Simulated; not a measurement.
All-electron atom: the uranium ion U6+ in [Rn] (the NIST ground configuration). Calculated with a radial shooting solver on a logarithmic mesh with Libxc functionals: scalar-relativistic Kohn-Sham, PBEsol, spin-polarised, spherical densities, finite nucleus; Fermi nuclear charge, rms radius 5.8571 fm.

Unscreened Slater integrals over Kohn-Sham orbitals (hartree). They are taken over the spin-up orbitals.

\begin{tabular}{lr}
integral & value \\ \hline
F0(6p,6p) & 0.55145 \\
F2(6p,6p) & 0.30487 \\
F0(6p,6s) & 0.59030 \\
G1(6p,6s) & 0.37717 \\
F0(6p,5d) & 0.66216 \\
F2(6p,5d) & 0.23638 \\
G1(6p,5d) & 0.071415 \\
G3(6p,5d) & 0.069337 \\
F0(6p,5p) & 0.67760 \\
F2(6p,5p) & 0.20716 \\
G0(6p,5p) & 0.036943 \\
G2(6p,5p) & 0.051206 \\
F0(6s,6s) & 0.64420 \\
F0(6s,5d) & 0.75129 \\
G2(6s,5d) & 0.13324 \\
F0(6s,5p) & 0.77306 \\
G1(6s,5p) & 0.071450 \\
F0(5d,5d) & 1.0329 \\
F2(5d,5d) & 0.54899 \\
F4(5d,5d) & 0.37466 \\
F0(5d,5p) & 1.1056 \\
F2(5d,5p) & 0.57945 \\
G1(5d,5p) & 0.72303 \\
G3(5d,5p) & 0.45667 \\
F0(5p,5p) & 1.2008 \\
F2(5p,5p) & 0.64858 \\
\end{tabular}

Run time: the calculation behind this took 0.3 s of wall time on one thread (processor not recorded).
